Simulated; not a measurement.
Consider the formal exchange of groups at a Zn–N bond: `O/C=[N]/[ZnH]` + `C=C=C` → `C=C=[CH][ZnH]` + `N=CO`.

Calculated with an electronic-structure code (gas phase, PBE0-D4/def2-TZVP geometries, no zero-point term in ΔE). CCSD(T)/CBS adds triple-zeta CCSD(T) − MP2 to the extrapolated MP2 energy (def2 sets, frozen cores). This one scheme is used for every species. DFT in def2-TZVPP. B3LYP here is the variant with VWN-RPA as its local correlation; programs differ in this. Scalar relativity is left out up to krypton. One conformer a species, not always the lowest.

| level | ΔE (kJ/mol) | difference from CCSD(T)/CBS |
| --- | --- | --- |
| LDA (SPW92) | 15.0 | -1.5 |
| BLYP-D4 | 19.4 | 2.9 |
| r2SCAN-D4 | 15.2 | -1.3 |
| r2SCANh-D4 | 14.3 | -2.2 |
| B2PLYP | 18.0 | 1.5 |
| PBE-QIDH | 12.5 | -4.0 |
| r2SCAN | 15.4 | -1.1 |
| B3LYP | 18.3 | 1.8 |
| r2SCAN0 | 13.3 | -3.2 |
| SCS-MP2/def2-TZVPP | 16.3 | -0.2 |
| CCSD(T)/CBS | 16.5 | 0 |

Largest T1 diagnostic among the species: 0.017.

Leaving LDA and LC-ωPBE aside and taking each functional with its dispersion term where it has one, the values, not all of them listed here, spread over 8.0 kJ/mol, from HSE06-D4 to BLYP-D4.

Wall times of runs on species here (6 to 8 atoms): BLYP-D4/def2-TZVPP single point (4 runs), 0.6 to 2.6 s each; PBE0-D4/def2-TZVP vibrational analysis (4 runs), 21 s to 2.4 min each. They ran on 2 to 4 threads of various AMD EPYC, Arm Neoverse and Intel Xeon processors. The hosts were shared, so the times are rough. The program was a development build.
